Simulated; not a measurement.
Isoelectronic series with 43 electrons, each ion in its NIST ground configuration. Method: scalar-relativistic Kohn-Sham, r2SCAN, spin-polarised, spherical densities, finite nucleus; open shells are filled with parallel spins first (spin-orbit coupling, left out, can overturn this in heavy ions); meta-GGA in the generalised Kohn-Sham scheme; Fermi nuclear charge, rms radius of each element as measured or else 0.836 A^(1/3) + 0.57 fm; computed with a radial shooting solver on a logarithmic mesh with Libxc functionals. Total energies (hartree) and orbital eigenvalues (hartree):

| ion | configuration | E (hartree) | 4d down | 4d up |
|---|---|---|---|---|
| Lu28+ | [Kr] 4d7 | -14185.4806 | -39.02570 | -39.35075 |
| Hf29+ | [Kr] 4d7 | -14662.9169 | -41.38276 | -41.71567 |
| Ta30+ | [Kr] 4d7 | -15149.5889 | -43.80468 | -44.14547 |
| W31+ | [Kr] 4d7 | -15645.5953 | -46.29149 | -46.64016 |
| Re32+ | [Kr] 4d7 | -16151.0478 | -48.84321 | -49.19976 |
| Ir34+ | [Kr] 4d7 | -17190.6383 | -54.14159 | -54.51391 |
| Pt35+ | [Kr] 4d7 | -17724.9853 | -56.88833 | -57.26854 |
| Au36+ | [Kr] 4d7 | -18269.1992 | -59.70017 | -60.08828 |
| Hg37+ | [Kr] 4d7 | -18823.3548 | -62.57718 | -62.97319 |
| Tl38+ | [Kr] 4d7 | -19387.6150 | -65.51942 | -65.92333 |
| Pb39+ | [Kr] 4d7 | -19962.0574 | -68.52695 | -68.93878 |
| Bi40+ | [Kr] 4d7 | -20546.8381 | -71.59985 | -72.01960 |
| Po41+ | [Kr] 4d7 | -21142.0359 | -74.73821 | -75.16589 |

Estimate the row of Os33+ ([Kr] 4d7).

Answer. E (hartree) -16666.0000; 4d down -51.45990; 4d up -51.82434.

Cost: 14 timed runs behind this took 0.17 to 0.18 s of wall time each (median 0.17 s), on one thread (processor not recorded).
